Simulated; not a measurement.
Reaction (formal exchange of groups at the Si–F bond): `CO[Si](N)(F)F` + `C=NC(C)(N)F` → `CO[Si](C)(N)F` + `C=NC(N)(F)F`

Gas-phase electronic energies from the program, PBE0-D4/def2-TZVP geometries. CBS: MP2 limit from def2 TZ/QZ plus the TZ coupled-cluster correction, frozen cores. DFT in def2-TZVPP. Each species was taken in one conformer, which may not be the lowest.

`CO[Si](N)(F)F`:

Cartesian coordinates in Å:
```
C 1.678 -0.765 -0.538
O 0.798 0.205 -0.009
Si -0.811 0.175 -0.079
N -1.422 1.219 1.079
F -1.272 -1.343 0.057
F -1.388 0.614 -1.489
H 2.641 -0.656 -0.038
H 1.820 -0.611 -1.611
H 1.305 -1.780 -0.370
H -1.019 1.303 1.995
H -2.331 1.638 1.003
```

`C=NC(C)(N)F`:

```xyz
13

C    -0.783   -1.817   -0.560
N    -0.886   -0.650   -0.097
C     0.297    0.129    0.174
C     0.284    1.375   -0.679
N     0.398    0.454    1.565
F     1.449   -0.590   -0.139
H     0.171   -2.291   -0.797
H    -1.695   -2.386   -0.735
H     1.160    1.978   -0.441
H    -0.623    1.950   -0.490
H     0.306    1.097   -1.733
H    -0.316    1.128    1.809
H     0.237   -0.376    2.124
```

`CO[Si](C)(N)F`:

Cartesian coordinates in Å:
```
C 1.059 -1.730 -0.939
O 0.878 -0.352 -0.703
Si -0.065 0.282 0.464
C 0.045 2.112 0.261
N -1.614 -0.424 0.437
F 0.490 -0.108 1.916
H 0.135 -2.292 -0.770
H 1.371 -1.865 -1.976
H 1.838 -2.133 -0.285
H 1.086 2.444 0.286
H -0.500 2.623 1.059
H -0.384 2.421 -0.695
H -2.103 -0.634 1.291
H -2.237 -0.344 -0.348
```

`C=NC(N)(F)F`:

```xyz
10

C     1.419   -0.359   -1.018
N     0.572    0.467   -0.592
C    -0.230    0.107    0.533
N    -1.580    0.225    0.200
F    -0.011   -1.149    1.015
F     0.162    0.926    1.564
H     1.573   -1.348   -0.580
H     2.032   -0.074   -1.871
H    -1.760    1.107   -0.257
H    -2.176    0.099    1.006
```

```json
{"level": "ωB97M-V", "ΔE (eV)": "1.47"}
{"level": "HF/def2-QZVPP", "ΔE (eV)": "1.64"}
```

(1) What does CCSD(T)/CBS give? (An estimate is asked.)

Largest T1 diagnostic among the species: 0.012.

## Answers

(1) The calculation gave: +1.63 eV. The listed levels differ from it by -0.16, 0.01 eV.

From PBE to PBE0 (25 % exact exchange), in def2-TZVPP and without D4, ΔE moves by +0.06 eV.

CCSD(T)/CBS has its own doubt, a few kJ/mol and more with outer-core shells, so smaller differences from it don't rank the levels.

Wall-clock times of runs on species here (10 to 14 atoms): PBE0-D4/def2-TZVPP single point (4 runs), 1.9 to 3.8 s each on 2 to 4 threads, plus one NVIDIA H100 GPU for one of the runs; wB97M-V/def2-TZVPP single point (4 runs), 6.5 to 14 s each on 2 to 4 threads, plus one NVIDIA H100 GPU for one of the runs; PBE0-D4/def2-TZVP relaxation (4 runs), 34 to 66 s each on 2 to 4 threads, plus one NVIDIA H100 GPU for one of the runs; CCSD(T)/def2-TZVPP single point (4 runs), 8 s to 7.3 min each on 2 to 4 threads, plus one NVIDIA H100 GPU for one of the runs. They ran on AMD EPYC 7R13 or Arm Neoverse V1. The hosts and some GPUs were shared with other jobs. The program was a development build.
